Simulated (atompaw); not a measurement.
## Ag (Z = 47): PAW (atompaw) pseudisation with LDA (PW92), scalar-relativistic reference atom.

- Element: Ag
- Generator: atompaw 4.2.0.5
- Type: PAW
- Functional: LDA (PW92)
- Relativity: scalar-relativistic
- Frozen core: [Ar] 3d10
- Valence charge: 19
- Reference configuration: 4s2 4p6 4d9 5s2 5p0
- Partial waves: 4s (bound): rc 1.60 bohr; 5s (bound): rc 1.60 bohr; 4p (bound): rc 1.30 bohr; 5p (bound, empty): rc 1.60 bohr; 4d (bound): rc 1.60 bohr; 4d channel at -0.25 Ry: rc 1.35 bohr; 4f channel at 0.05 Ry: rc 1.60 bohr; 4f channel at 2.35 Ry: rc 1.60 bohr
- Local potential: bessel scheme, radius 1.05 bohr
- Core correction: smooth core density matched at 1.50 bohr
- Augmentation charge: sinc compensation charge, radius 1.40 bohr; PAW radius 1.60 bohr; waves and projectors: custom rrkj gramschmidtortho

All-electron outer shells of the reference configuration (LDA (PW92), scalar-relativistic, ld1.x):

```csv
shell,level (eV),outermost node (bohr),outermost maximum (bohr)
3p,-561.61,0.15,0.32
3d,-363.31,–,0.27
4s,-99.15,0.44,0.82
4p,-62.58,0.44,0.87
4d,-10.87,0.43,1.03
5s,-5.83,1.10,2.40
5p,-1.37,1.24,3.32
```

Task: Is a potential produced?

Result: No. atompaw 4.2.0.5 stopped with "atompaw: The overlap operator has at least one negative eigenvalue!": the overlap operator built from these waves and projectors is not positive definite.

Run time: the atompaw run behind this lasted 2.9 s of wall time on one thread (processor not recorded).
